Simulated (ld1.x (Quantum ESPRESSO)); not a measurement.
# Logarithmic derivatives: Ca, PAW

calcium (Ca), PAW, made with ld1.x (Quantum ESPRESSO) 7.5 (LDA (PZ), scalar-relativistic). Core [Ne], reference 3s2 3p6 3d0 4s1.5 4p0 (charge +0.5). Waves: 3s (bound): rcut 1.70, rcutus 2.00 bohr; 4s (bound): rcut 1.70, rcutus 2.00 bohr; 3p (bound): rcut 2.20, rcutus 2.40 bohr; 4p (bound, empty): rcut 2.20, rcutus 2.40 bohr; 3d (bound, empty): rcut 2.70, rcutus 3.55 bohr; 3d channel at 1.25 Ry: rcut 2.70, rcutus 3.55 bohr. Local part: all-electron potential smoothed inside 1.75 bohr (lloc = -1). Core correction: Bessel-smoothed model core inside 1.25 bohr. Augmentation charge: BESSEL, radius 1.30 bohr.

The phase is arctan(r·u′/u) with u = r·R(r), unwrapped; energies in Ry, scanned from -6 to 5 Ry. A pole is an energy at which the radial function vanishes at the test radius. The pseudo phase is shifted by a multiple of π to meet the all-electron one at the reference energy, and phase errors are pseudo minus all-electron; the curves can meet again beyond the range given. Levels narrower than the energy grid can be missing from the lists of poles. n/a: not evaluated, since a narrow level or a reset projector energy made the automatic matching unsafe.

Question: For each channel, where are the poles, and over which energies does the pseudopotential scatter like the atom?

Answer:

| channel | radius (bohr) | reference energy (Ry) | poles, all-electron | poles, pseudo | unbroken range about the reference energy with phases within 0.05 rad | phase error 1 Ry above the reference energy (rad) |
| --- | --- | --- | --- | --- | --- | --- |
| s | 3.85 | -0.47 | 0.26, 3.97 | 0.26, 4.04 | n/a | n/a |
| p | 3.85 | -0.27 | -2.28, 0.80, 4.55 | -2.28, -0.46, 0.06, 2.28 | -0.3 to -0.2 | -2.659 |
| d | 3.85 | -0.38 | -0.27, 1.78 | -0.27, 1.78 | below 2.9 | +0.009 |

The ghost test of this file was not conclusive. Its overlap operator is not positive definite in a basis up to 400 Ry (lowest eigenvalue p -44.65), so the file is unfit for use: the generalised eigenproblem breaks down once the basis is large enough, and its test numbers describe a broken file.

Phases in the s channel:

| E (Ry) | all-electron | pseudo |
| --- | --- | --- |
| -6.00 | 1.458 | 1.458 |
| -5.74 | 1.455 | 1.455 |
| -5.48 | 1.452 | 1.452 |
| -5.22 | 1.449 | 1.449 |
| -4.96 | 1.445 | 1.445 |
| -4.70 | 1.441 | 1.441 |
| -4.44 | 1.436 | 1.436 |
| -4.18 | 1.431 | 1.431 |
| -3.92 | 1.425 | 1.425 |
| -3.66 | -1.708 | -1.708 |
| -3.40 | -1.728 | -1.728 |
| -3.14 | -1.737 | -1.737 |
| -2.88 | -1.747 | -1.747 |
| -2.62 | -1.759 | -1.759 |
| -2.36 | -1.774 | -1.774 |
| -2.10 | -1.792 | -1.792 |
| -1.84 | -1.818 | -1.818 |
| -1.58 | -1.854 | -1.854 |
| -1.32 | -1.911 | -1.911 |
| -1.06 | -2.019 | -2.019 |
| -0.80 | -2.297 | -2.297 |
| -0.54 | -3.371 | -3.371 |
| -0.28 | -4.340 | -4.340 |
| -0.02 | -4.595 | -4.595 |
| 0.24 | -4.706 | -4.706 |
| 0.50 | -4.778 | -4.778 |
| 0.76 | -4.841 | -4.840 |
| 1.02 | -4.912 | -4.910 |
| 1.28 | -5.015 | -5.012 |
| 1.54 | -5.221 | -5.212 |
| 1.80 | -5.846 | -5.803 |
| 2.06 | -7.022 | -6.979 |
| 2.32 | -7.469 | -7.452 |
| 2.58 | -7.629 | -7.619 |
| 2.84 | -7.710 | -7.703 |
| 3.10 | -7.760 | -7.754 |
| 3.36 | -7.795 | -7.790 |
| 3.62 | -7.823 | -7.818 |
| 3.88 | -7.846 | -7.841 |
| 4.14 | -7.867 | -7.861 |
| 4.40 | -7.888 | -7.880 |
| 4.66 | -7.909 | -7.900 |
| 4.92 | -7.932 | -7.920 |

Run time: the run behind this needed 3.4 s on one thread (processor not recorded).
